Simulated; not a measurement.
Isolated molecules relaxed with PBE0-D4/def2-TZVP; ΔE leaves out vibrations. CBS: MP2 limit from def2 TZ/QZ plus the TZ coupled-cluster correction, frozen cores. This one scheme is used for every species. Functionals use def2-TZVPP. HSE06 is defined as in plane-wave codes. def2 core potentials past Kr. For In outer-core shells are correlated without core-valence functions, which leaves a few kJ/mol of doubt a bond. Each species was taken in one conformer, which may not be the lowest.

`C[O][In]([F])[SH]` → `[F][InH][SH]` + `C=O`  (β-hydride elimination)

`C[O][In]([F])[SH]`:

```xyz
9

C    -0.337   -1.211    1.185
O    -0.705   -0.088    0.414
In    0.522    0.720   -0.885
F     2.204   -0.256   -0.995
S     0.150    2.609   -2.226
H     0.616   -1.660    0.883
H    -0.256   -0.929    2.241
H    -1.114   -1.978    1.096
H    -1.080    2.792   -1.713
```

`[F][InH][SH]`:

Z-matrix (Å, degrees):
```
In
F 1 1.954
S 1 2.360 2 107.9
H 1 1.693 2 117.6 3 180.0
H 3 1.345 1 91.2 2 0.0
```

`C=O`:

```xyz
4

C    -0.004    0.000   -0.003
O     1.016   -0.045    0.619
H    -0.111    0.625   -0.912
H    -0.900   -0.580    0.296
```

```csv
level,ΔE (kJ/mol)
revPBE-D4,104.7
HSE06-D4,118.8
ωB97M-V,110.2
PBE-QIDH,123.5
HSE06,113.6
MP2/def2-SVP,110.5
SCS-MP2/def2-QZVPP,116.6
CCSD/CBS(def2),119.2
```

(1) What does CCSD(T)/CBS give? (Best estimate.)

Largest T1 diagnostic among the species: 0.016.

## Answers

(1) The calculation gave: +121.6 kJ/mol. The listed levels differ from it by -16.9, -2.8, -11.4, 1.9, -8.0, -11.1, -5.0, -2.4 kJ/mol.

The D4 term adds +9.9 kJ/mol with B3LYP and +5.5 kJ/mol with PBE0; it sums over pairs of atoms, weighted by their polarisabilities, and B3LYP, whose exchange is more repulsive, gets the larger term. At CCSD(T), def2-SVP lies −23.6 kJ/mol from the extrapolated value and def2-TZVPP −10.4 kJ/mol.

B3LYP here is the variant with VWN-RPA as its local correlation; programs differ in this.

CCSD(T)/CBS has its own doubt, a few kJ/mol and more with outer-core shells, so smaller differences from it don't rank the levels.

Wall times of runs on species here (4 to 9 atoms): HSE06-D4/def2-TZVPP single point, 0.45 s on 2 threads; PBE-D4/def2-TZVPP single point (3 runs), 0.4 to 2.2 s each on 2 to 4 threads; CCSD(T)/def2-SVP single point (3 runs), 0.3 to 5.5 s each on 2 to 4 threads; CCSD(T)/def2-TZVPP single point (3 runs), 1 s to 2.1 min each on 2 to 4 threads, plus one NVIDIA H100 GPU for one of the runs; MP2/def2-QZVPP single point, 14 s on 4 threads; PBE0-D4/def2-TZVP vibrational analysis (3 runs), 4 s to 2 min each on 2 to 4 threads. They ran on AMD EPYC 7R13 or Intel Xeon at 2.8 GHz (where recorded). Some hosts and some GPUs were shared, so the times are rough. The program was a development build.
